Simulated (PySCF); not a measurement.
## CH8GeOSi

CH8GeOSi is a small molecule, neutral, singlet. The structure, one conformer, was relaxed in the gas phase by PBE0-D3(BJ)/def2-SVP. No frequency run checks that it is a minimum.

SMILES: O[CH]([SiH3])[GeH3]

| atom | x (Å) | y (Å) | z (Å) |
| --- | --- | --- | --- |
| C1 | 0.381 | -0.179 | -0.458 |
| Si2 | 0.981 | 0.294 | 1.279 |
| Ge3 | -1.580 | -0.364 | -0.563 |
| O4 | 0.727 | 0.819 | -1.409 |
| H5 | 0.793 | -1.174 | -0.727 |
| H6 | 2.447 | 0.597 | 1.197 |
| H7 | 0.278 | 1.520 | 1.762 |
| H8 | 0.767 | -0.822 | 2.251 |
| H9 | -2.243 | 0.961 | -0.153 |
| H10 | -2.034 | -1.484 | 0.395 |
| H11 | -1.978 | -0.721 | -2.005 |
| H12 | 1.686 | 0.918 | -1.416 |

Shieldings: GIAO PBE0/pcSseg-2. Shifts are against computed references at the same level: C TMS (σ 184.1 ppm), H TMS (σ 31.24 ppm), Si TMS (σ 341.3 ppm). Core levels by delta-SCF with SCAN, pcX-2 on the ionised atom and pcseg-1 elsewhere, spin-free X2C (2p3/2 is the spin-free 2p value less a third of a first-order spin-orbit splitting); from the vacuum level, for chosen atoms.

Problem. Give the shieldings and core levels atom by atom.

Solution. 
| atoms | bonded to | σ (ppm) | δ (ppm) | core level (eV) |
| --- | --- | --- | --- | --- |
| C1 | 1 Ge + 1 O + 1 Si + 1 H | 131.6 | 52.5 | 1s 291.37 |
| Si2 | 1 C + 3 H | 404.1 | -62.8 | 2p3/2 106.70 |
| Ge3 | 1 C + 3 H | 1546.4 | - | - |
| O4 | 1 C + 1 H | 311.2 | - | 1s 538.77 |
| H5 | 1 C | 27.27 | 3.98 | - |
| H6 H7 H8 | 1 Si | 27.21 | 4.04 | - |
| H9 H10 H11 | 1 Ge | 27.24 | 4.01 | - |
| H12 | 1 O | 31.21 | 0.03 | - |

Values are those of this one static structure, with the three H of a rotating XH3 group averaged; atoms that internal rotation interchanges would show their mean in an NMR spectrum.

Problem. By CAM-B3LYP/def2-SVPD (TDDFT singlets, Tamm-Dancoff triplets, ionisation by delta-SCF), where does absorption start, and what does vertical ionisation take?

Solution. The lowest singlet lies at 6.45 eV (f 0.003), the strongest of the first 6 at 7.64 eV (f 0.163), the lowest triplet at 6.10 eV; vertical ionisation takes 9.85 eV.

Shieldings and excitations lack spin-orbit coupling, which matters at and next to atoms heavier than Zn.

Timing: 3 timed runs behind this (inputs of 12 atoms) took 28 s to 1.7 min of wall time each, on one thread of Arm Neoverse N1. For example: PBE0/pcSseg-2 NMR shielding, 65 s; TDDFT CAM-B3LYP/def2-SVPD, 1.7 min. The times give a sense of scale, and aren't a controlled comparison. The hosts were shared with other jobs.
